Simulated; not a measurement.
Reactions of `[CH3][Cd][F]`.

Gas-phase electronic energies from the program, PBE0-D4/def2-TZVP geometries. CCSD(T)/CBS adds triple-zeta CCSD(T) − MP2 to the extrapolated MP2 energy (def2 sets, frozen cores). This one scheme is used for every species. DFT in def2-TZVPP. Elements past krypton have def2 core potentials. For Br, Cd outer-core shells are correlated without core-valence functions, which leaves a few kJ/mol of doubt a bond. Scalar relativity is left out up to krypton. One conformer a species, not always the lowest.

```tsv
reaction	CCSD(T)/CBS(def2) (eV)
`[CH3][Cd][F]` + `C[Si]O` → `[CH3][Cd][OH]` + `C[Si]F`	0.06
`[CH3][Cd][F]` + tert-butanol → `[CH3][Cd][O]C(C)(C)C` + H–F	?
`[CH3][Cd][F]` + `COB(Cl)OC` → `[F][Cd][Cl]` + `COB(C)OC`	?
`[CH3][Cd][F]` + NH₃ → `[CH3][Cd][NH2]` + H–F	0.65
`[CH3][Cd][F]` + H–F → `[F][Cd][F]` + CH₄	-0.31
`[CH3][Cd][F]` + `CS[Si](F)(F)Cl` → `C[S][Cd][F]` + `C[Si](F)(F)Cl`	-0.41
`[CH3][Cd][F]` + `CCC(C)N` → `C[CH2][Cd][CH3]` + `CC(N)F`	?
`[CH3][Cd][F]` + HBr → `[CH3][Cd][Br]` + H–F	-1.10
`[CH3][Cd][F]` + CH₃SH → `C[S][Cd][F]` + CH₄	-0.92
`[CH3][Cd][F]` + H₂O → `[CH3][Cd][OH]` + H–F	0.40
```

Task: Fill in the missing values. (An estimate is asked.)

Result: Computed: `[CH3][Cd][F]` + tert-butanol → `[CH3][Cd][O]C(C)(C)C` + H–F: +0.37 eV; `[CH3][Cd][F]` + `COB(Cl)OC` → `[F][Cd][Cl]` + `COB(C)OC`: -0.39 eV; `[CH3][Cd][F]` + `CCC(C)N` → `C[CH2][Cd][CH3]` + `CC(N)F`: +1.01 eV.

Largest T1 diagnostic: 0.018, for `[F][Cd][F]`.

Wall times of runs on species here (2 to 19 atoms): PBE0-D4/def2-TZVPP single point (24 runs), 0.15 to 10 s each on 2 to 4 threads, plus one NVIDIA H100 GPU for 2 of the runs; CCSD(T)/def2-TZVPP single point (24 runs), 0.25 s to 17 min each on 2 to 4 threads, plus one NVIDIA H100 GPU for 2 of the runs. They ran on various AMD EPYC, Arm Neoverse and Intel Xeon processors (where recorded). Some hosts and some GPUs were shared, and the program was a development build.
